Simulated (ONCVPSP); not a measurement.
Logarithmic derivatives: Sc (Z = 21), ONCV

ONCVPSP 4.0.1 input, shortened (lines: element, Z, core and valence counts, functional; n l f; lmax; l rc ep ncon nbas qcut; lloc lpopt rc5 dvloc0; l nproj debl; icmod fcfact rcfact), PBE, scalar-relativistic:

```
  Sc 21.00    5    2        4      upf
    1    0    2.00
    2    0    2.00
    2    1    6.00
    3    0    2.00
    3    1    6.00
    3    2    1.00
    4    0    2.00
    3
    0    3.10    0.00    3    7    1.90
    1    2.65    0.41    5   10    3.60
    2    2.90    0.00    4    9    5.20
    3    2.90    0.09    3    8    3.30
    1    5    2.65    0.00
    0    2    2.70
    1    0    2.80
    2    2    3.30
    3    2    2.40
    0    0.00    0.00
```

The phase is arctan(r·R′/R) of the radial function R(r), unwrapped; energies in Ha, scanned from -2 to 5 Ha. A pole is an energy at which the radial function vanishes at the test radius. The pseudo phase is shifted by a multiple of π to meet the all-electron one at the reference energy, and phase errors are pseudo minus all-electron; the curves can meet again beyond the range given. Levels narrower than the energy grid can be missing from the lists of poles.

Q: For each channel, where are the poles, and over which energies does the pseudopotential scatter like the atom?

A:

```json
{"channel": "s", "radius (bohr)": "3.14", "reference energy (Ha)": "-0.15", "poles, all-electron": "0.59, 3.49", "poles, pseudo": "0.54, 2.96, 3.96", "unbroken range about the reference energy with phases within 0.05 rad": "below 1.0", "phase error 1 Ha above the reference energy (rad)": "-0.030"}
{"channel": "p", "radius (bohr)": "2.69", "reference energy (Ha)": "0.41", "poles, all-electron": "-1.20, 1.62", "poles, pseudo": "1.38, 4.09", "unbroken range about the reference energy with phases within 0.05 rad": "0.1 to 1.4", "phase error 1 Ha above the reference energy (rad)": "-0.051"}
{"channel": "d", "radius (bohr)": "2.94", "reference energy (Ha)": "-0.12", "poles, all-electron": "-0.01, 1.81, 4.90", "poles, pseudo": "0.01, 2.19", "unbroken range about the reference energy with phases within 0.05 rad": "-0.2 to 0.1", "phase error 1 Ha above the reference energy (rad)": "+1.142"}
{"channel": "f", "radius (bohr)": "2.94", "reference energy (Ha)": "0.09", "poles, all-electron": "1.73, 4.33", "poles, pseudo": "1.74, 4.74", "unbroken range about the reference energy with phases within 0.05 rad": "below 4.7", "phase error 1 Ha above the reference energy (rad)": "+0.004"}
```

Note: no bound ghost flagged; GHOST(+) flagged for s at 81.9 eV.

Phases in the d channel:

| E (Ha) | all-electron | pseudo |
| --- | --- | --- |
| -1.98 | 1.366 | 1.368 |
| -1.80 | 1.353 | 1.357 |
| -1.62 | 1.339 | 1.343 |
| -1.44 | 1.321 | 1.327 |
| -1.26 | 1.299 | 1.306 |
| -1.08 | 1.270 | 1.280 |
| -0.90 | 1.230 | 1.244 |
| -0.72 | 1.169 | 1.190 |
| -0.54 | 1.058 | 1.093 |
| -0.36 | 0.766 | 0.832 |
| -0.18 | -0.642 | -0.615 |
| 0.00 | -1.582 | -1.556 |
| 0.18 | -1.879 | -1.780 |
| 0.36 | -2.205 | -1.938 |
| 0.54 | -2.902 | -2.137 |
| 0.72 | -3.832 | -2.494 |
| 0.90 | -4.259 | -3.172 |
| 1.08 | -4.445 | -3.863 |
| 1.26 | -4.548 | -4.221 |
| 1.44 | -4.616 | -4.403 |
| 1.62 | -4.667 | -4.512 |
| 1.80 | -4.710 | -4.588 |
| 1.98 | -4.751 | -4.648 |
| 2.16 | -4.794 | -4.703 |
| 2.34 | -4.845 | -4.762 |
| 2.52 | -4.918 | -4.837 |
| 2.70 | -5.042 | -4.958 |
| 2.88 | -5.337 | -5.244 |
| 3.06 | -6.283 | -6.240 |
| 3.24 | -7.220 | -7.217 |
| 3.42 | -7.510 | -7.492 |
| 3.60 | -7.629 | -7.604 |
| 3.78 | -7.696 | -7.665 |
| 3.96 | -7.739 | -7.705 |
| 4.14 | -7.770 | -7.733 |
| 4.32 | -7.795 | -7.755 |
| 4.50 | -7.815 | -7.772 |
| 4.68 | -7.833 | -7.787 |
| 4.86 | -7.850 | -7.799 |

Time and hardware: the ONCVPSP run behind this took 3.6 s of wall time on one thread (processor not recorded).
